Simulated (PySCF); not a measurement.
trans-dichloroethylene (C2H2Cl2), SMILES Cl/C=C/Cl.

The structure is a stationary point at TPSSh-D3(BJ)/def2-SVP.

Two levels are set side by side: TDA-PBE/def2-SVPD (PySCF) and TDA-LC-ωPBE/def2-SVPD (PySCF). Vertical, same geometry. The lowest singlet is HOMO→LUMO+1 99 % with PBE and HOMO→LUMO+1 79 % with the other functional; states are paired by order. Differences are taken from unrounded values.

```csv
quantity,TDA-LC-ωPBE
lowest singlet excitation (eV),6.45
lowest triplet excitation (TDA) (eV),3.71
first bright state (f over 0.05) (eV),6.86
its oscillator strength,0.48
```

What does TDA-PBE give, and how far is it from TDA-LC-ωPBE? (An estimate is asked for; the answer gives what the named calculation found.)


```
quantity                               TDA-PBE  TDA-PBE minus TDA-LC-ωPBE
-------------------------------------  -------  -------------------------
lowest singlet excitation (eV)            5.44                      -1.01
lowest triplet excitation (TDA) (eV)      3.79                       0.08
first bright state (f over 0.05) (eV)     6.02                      -0.84
its oscillator strength                   0.32                      -0.16
```

Functionals without exact exchange tend to place singlet excitations lower, as here. Differences between two approximate levels are no errors against the true value.

Rough cost on one machine, each run with all the roots and properties that it gave: TDA-LC-ωPBE against TDA-PBE about 2 times.
